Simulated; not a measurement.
Reaction (ligand exchange at the Si–C bond): `C[SiH2]C(O)F` + `NCF` → `C[SiH2]NCF` + `OCF`

Computed with an electronic-structure code on PBE0-D4/def2-TZVP structures; ΔE is electronic, products minus reactants. CBS: MP2 limit from def2 TZ/QZ plus the TZ coupled-cluster correction, frozen cores. Functionals use def2-TZVPP. One conformer a species, not always the lowest.

`C[SiH2]C(O)F`:

Cartesian coordinates in Å:
```
C -0.674 1.510 -0.564
Si 0.431 0.589 0.618
C 0.500 -1.257 0.117
O -0.785 -1.758 0.083
F 1.075 -1.349 -1.158
H -1.681 1.089 -0.544
H -0.734 2.568 -0.302
H -0.289 1.428 -1.583
H -0.070 0.652 2.018
H 1.828 1.098 0.590
H 1.154 -1.858 0.764
H -0.756 -2.713 -0.038
```

`NCF`:

Z-matrix (Å, degrees):
```
C
F 1 1.406
N 1 1.402 2 113.7
H 1 1.092 2 106.1 3 121.3
H 1 1.092 2 106.1 3 -121.3
H 3 1.010 1 112.8 2 62.5
H 3 1.010 1 112.8 2 -62.5
```

`C[SiH2]NCF`:

Cartesian coordinates in Å:
```
C -0.262 1.595 -0.769
Si 0.167 -0.181 -1.136
N 0.646 -0.973 0.337
C -0.023 -0.831 1.561
F -1.243 -1.526 1.603
H -1.155 1.671 -0.144
H 0.561 2.109 -0.268
H -0.473 2.119 -1.704
H -0.991 -0.831 -1.812
H 1.336 -0.292 -2.049
H 1.135 -1.851 0.248
H 0.573 -1.225 2.388
H -0.271 0.217 1.745
```

`OCF`:

Cartesian coordinates in Å:
```
O 0.795 -0.408 -0.610
C -0.318 0.135 -0.024
F 0.018 1.203 0.785
H 1.316 -0.863 0.058
H -0.854 -0.577 0.615
H -0.957 0.510 -0.824
```

CCSD(T)/CBS gives -16.9 kcal/mol.

**Question.** Another level gave -16.1 kcal/mol. Which?
A. ωB97X-V/def2-TZVPP
B. CCSD/def2-TZVPP
C. PBE-D4/def2-TZVPP
D. HF/def2-TZVPP

**Answer.** A. ωB97X-V -16.1, PBE-D4 -14.3, HF/def2-TZVPP -19.1, CCSD/def2-TZVPP -17.5 kcal/mol.

Largest T1 diagnostic among the species: 0.012.

In def2-TZVPP, CCSD(T) changes the Hartree–Fock value by +1.9 kcal/mol (the triples alone add +0.3 kcal/mol) and MP2 changes it by +0.9 kcal/mol. From PBE to PBE0 (25 % exact exchange), in def2-TZVPP and without D4, ΔE moves by −1.5 kcal/mol.

CCSD(T)/CBS has its own doubt, a few kJ/mol and more with outer-core shells, so smaller differences from it don't rank the levels.

Wall-clock times of runs on species here (6 to 13 atoms): PBE-D4/def2-TZVPP single point (4 runs), 0.85 to 3.1 s each on 2 to 4 threads; PBE0-D4/def2-TZVPP single point (4 runs), 0.9 to 3.6 s each on 2 to 4 threads; wB97X-V/def2-TZVPP single point (4 runs), 2.6 to 9.5 s each on 2 to 4 threads; PBE0-D4/def2-TZVP relaxation (4 runs), 6.5 to 48 s each on 2 to 4 threads; PBE0-D4/def2-TZVP vibrational analysis (2 runs), 24 to 32 s each on 2 threads; CCSD(T)/def2-TZVPP single point (4 runs), 7.5 s to 4.9 min each on 2 to 4 threads. They ran on Arm Neoverse V1 or Arm Neoverse V2 (where recorded). Some hosts were shared with other jobs. The program was a development build.
